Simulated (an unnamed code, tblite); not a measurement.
Species of one formula, C$_{3}$H$_{12}$AlN (singlet), each relaxed with PBE-D4/def2-SVP in the unnamed code.

The xTB rows come from tblite. Correlated methods freeze 9 core orbitals.

Other spin states weren't relaxed.

A:

```xyz
17

Al   -0.0356   -0.1835   -0.2060
C    -0.5698    1.0586   -1.6720
C    -1.4672   -1.3155    0.5979
C     1.8009   -0.9565   -0.2886
N     0.2348    1.2062    1.3546
H     0.9743    1.8894    1.1358
H     0.5020    0.7453    2.2363
H    -0.6243    1.7425    1.5434
H    -0.7430    0.4976   -2.6175
H     0.2049    1.8212   -1.9112
H    -1.5172    1.6054   -1.4666
H    -1.7722   -2.1211   -0.1069
H    -2.3980   -0.7522    0.8331
H    -1.1514   -1.8333    1.5311
H     2.1214   -1.4403    0.6613
H     2.5832   -0.2126   -0.5591
H     1.8572   -1.7511   -1.0658
```

B:

```
atom    x (Å)    y (Å)    z (Å)
 Al1   0.8524  -0.7923  -1.5603
  C2  -0.4937   1.4352  -0.2239
  C3  -1.2362  -0.7661   0.4882
  C4   0.9145   0.0890   1.2286
  N5  -0.0661   0.0615   0.1211
  H6  -0.9851   1.9290   0.6445
  H7  -1.2025   1.3957  -1.0729
  H8   0.3892   2.0276  -0.5312
  H9  -1.9394  -0.8054  -0.3656
 H10  -0.9002  -1.7962   0.7135
 H11  -1.7583  -0.3454   1.3769
 H12   1.2502  -0.9430   1.4464
 H13   1.7944   0.6871   0.9239
 H14   0.4665   0.5325   2.1462
 H15   2.0804   0.2444  -1.7555
 H16  -0.3716  -0.6982  -2.6158
 H17   1.2055  -2.2554  -0.9640
```

**Question.** Estimate their order by electronic energy at ωB97M-V/def2-TZVP, counted from the lowest.

**Answer.** A (0.0) < B (41.2), in kcal/mol.

**Question.** Do the other levels pick the same lowest one?

**Answer.** Not GFN2-xTB. Energies above each level's lowest (kcal/mol):

```
                level     A     B
             GFN1-xTB   0.0   2.3
             GFN2-xTB  47.7   0.0
          HF/def2-SVP   0.0  33.9
         HF/def2-TZVP   0.0  36.7
LDA (SPW92)/def2-TZVP   0.0  36.4
      PBE-D4/def2-SVP   0.0  36.1
     PBE-D4/def2-TZVP   0.0  41.5
  r2SCAN-D4/def2-TZVP   0.0  43.1
     PBE0-D4/def2-SVP   0.0  36.9
    PBE0-D4/def2-TZVP   0.0  41.1
 r2SCAN0-D4/def2-TZVP   0.0  42.4
    ωB97M-V/def2-TZVP   0.0  41.2
         MP2/def2-SVP   0.0  35.5
        MP2/def2-TZVP   0.0  41.2
        CCSD/def2-SVP   0.0  33.2
     CCSD(T)/def2-SVP   0.0  32.4
```
Point groups (tolerance 0.1 Å): A C3v, B C3v. From def2-SVP to def2-TZVP the PBE0 values move by up to 4.3 kcal/mol, so results in the small set are rough.

Timing (inputs of 17 atoms), wall time on Arm Neoverse N1: PBE0-D4/def2-SVP single point in the unnamed code (2 runs), 2.6 to 2.9 s each on 4 threads; MP2/def2-TZVP single point in the unnamed code (2 runs), 4.6 to 5.5 s each on 4 threads; PBE0-D4/def2-TZVP single point in the unnamed code (2 runs), 6 to 6.5 s each on 4 threads; r2SCAN0-D4/def2-TZVP single point in the unnamed code (2 runs), 9 to 10 s each on 4 threads; CCSD(T)/def2-SVP single point in the unnamed code (2 runs), 23 s each on 4 threads. Each time covers all that its run computed. The hosts were shared, and the unnamed code was a development build.
